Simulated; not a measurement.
Ni+, 27 electrons, occupied as [Ar] 3d9 (the NIST ground configuration).

Calculated with a radial shooting solver on a logarithmic mesh with Libxc functionals: non-relativistic Kohn-Sham, exchange-only PBE, spin-polarised, spherical densities, point nucleus; open shells are filled with parallel spins first.

Energy parts (eV):
total: -40994.697
kinetic: 40994.697
electron-nucleus: -97810.250
Hartree: 17493.429
exchange: -1672.573

Orbitals (lengths in bohr, moments of r in powers of bohr; r(90%) holds 90 % of the orbital's charge):
| orbital | occ. | eigenvalue (eV) | r(90%) |
|---|---|---|---|
| 1s up | 1 | -8125.533 | 0.0977 |
| 1s down | 1 | -8125.534 | 0.0977 |
| 2s up | 1 | -964.6357 | 0.384 |
| 2s down | 1 | -964.0645 | 0.384 |
| 2p up | 3 | -842.4346 | 0.354 |
| 2p down | 3 | -842.0130 | 0.354 |
| 3s up | 1 | -110.6875 | 1.13 |
| 3s down | 1 | -109.5068 | 1.13 |
| 3p up | 3 | -73.5255 | 1.22 |
| 3p down | 3 | -72.3644 | 1.22 |
| 3d up | 5 | -12.6965 | 1.92 |
| 3d down | 4 | -11.6797 | 1.99 |
| 4s up | 0 | -11.0285 | 4.16 |
| 4s down | 0 | -10.7734 | 4.22 |
| 4p up | 0 | -6.2881 | 5.52 |
| 4p down | 0 | -6.1574 | 5.61 |

The highest occupied level is 3d down at -11.680 eV. Spin moment in Bohr magnetons: 1. For comparison, the ionisation energy in NIST's Atomic Spectra Database is 18.169 eV (measured). In exact Kohn-Sham theory the highest level is minus the ionisation energy, but local and semilocal functionals leave it too shallow, through self-interaction and a potential that decays too fast; potentials with the right tail come closer. Summed over all electrons, <r^2> = 20.79 bohr^2, which gives a Langevin (diamagnetic) susceptibility term of -16.5 x 10^-6 cm^3/mol.

Time and hardware: the run behind this took 0.19 s (wall time) on one thread of Arm Neoverse N1. The host was shared with other jobs.
